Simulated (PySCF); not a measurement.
# Computed NMR parameters against published values

Geometry:
| atom | x (Å) | y (Å) | z (Å) |
| --- | --- | --- | --- |
| F1 | -1.038 | 2.386 | -0.774 |
| C2 | -0.549 | 1.217 | -0.391 |
| C3 | -1.373 | 0.275 | 0.210 |
| C4 | -0.833 | -0.943 | 0.603 |
| F5 | -1.596 | -1.858 | 1.179 |
| C6 | 0.517 | -1.228 | 0.403 |
| F7 | 1.027 | -2.387 | 0.777 |
| C8 | 1.331 | -0.270 | -0.201 |
| F9 | 2.610 | -0.523 | -0.395 |
| C10 | 0.804 | 0.957 | -0.603 |
| F11 | 1.586 | 1.855 | -1.176 |
| H12 | -2.430 | 0.488 | 0.371 |

Level of theory: geometry: PBE0-D3(BJ)/def2-SVP, shielding tensors at PBE0/pcSseg-1 (GIAO), in PySCF (non-relativistic Hamiltonian, no solvent model, single conformer, rapidly exchanging positions averaged).

Reference values: measured (G. Saielli, R. Bini, A. Bagno, Computational 19F NMR. 2. Organic compounds, RSC Adv. 2014, ESI (exp. from Berger-Braun-Kalinowski 1994 and Everett 1995)).
| atoms | quantity | reference | computed | computed, scaled |
| --- | --- | --- | --- | --- |
| F1/F5 | δ ¹⁹F vs CFCl3 | -138.9 | -142.1 | -139.8 |
| F9 | δ ¹⁹F vs CFCl3 | -153.8 | -160.3 | -157.0 |
| F7/F11 | δ ¹⁹F vs CFCl3 | -162.3 | -170.8 | -166.9 |

Computed shifts are σ(ref) − σ with the named reference compound (TMS for H and C) calculated as an isolated molecule at the same level. The measured values may be among those fitted. Shieldings were converted by a linear fit to measured shifts: ¹⁹F: δ = 160.80 − 0.941σ +14.7 on sp3 carbon (rms 6.9 ppm, 213 shifts, 7.8 ppm with the 5 outliers that the fit left out vs CFCl3, solution or neat liquid). Occasional misses reach two or three times the rms, and more in compound classes unlike the fitted ones.

**Question.** How far are the unscaled ¹⁹F shifts from the references?

**Answer.** Mean signed difference -6.07 ppm, mean absolute 6.07 ppm over 3 comparisons; the largest is -8.5 ppm at F7/F11 (aryl fluorine).

Time and hardware: the PBE0/pcSseg-1 NMR shielding run behind this (12 atoms in its input) took 15 s (wall time) on 2 threads of AMD EPYC 7R13, with a peak memory of 1.5 GiB. The host was shared with other jobs.
